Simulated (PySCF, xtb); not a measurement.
B(F)(Me)2(NH3) (C2H9BFN), SMILES CB(C)F.N (of its parts, which are bonded in the computed structure), neutral, multiplicity 1.

Harmonic wavenumbers (cm⁻¹) from GFN2-xTB run with xtb 6.7.1 at its own minimum, in rising order: 76, 134, 148, 241, 244, 297, 355, 360, 520, 675, 676, 708, 820, 853, 857, 952, 1110, 1113, 1196, 1397, 1406, 1474, 1490, 1511, 1516, 1524, 1530, 3010, 3013, 3017, 3023, 3053, 3057, 3416, 3431, 3456.

Problem. What does B3LYP-D3(BJ)/def2-SVP (PySCF) give at its own minimum? (Estimate from the structure and the level; the computed values follow.)

Solution. 157, 188, 206, 252, 258, 319, 365, 381, 498, 692, 704, 782, 783, 844, 854, 981, 1140, 1181, 1261, 1328, 1328, 1437, 1450, 1452, 1461, 1609, 1619, 2995, 2999, 3062, 3065, 3086, 3090, 3446, 3563, 3579. Paired by order, the mean absolute difference is 45 cm⁻¹ and the zero-point energies are 73.8 and 74.9 kcal/mol.
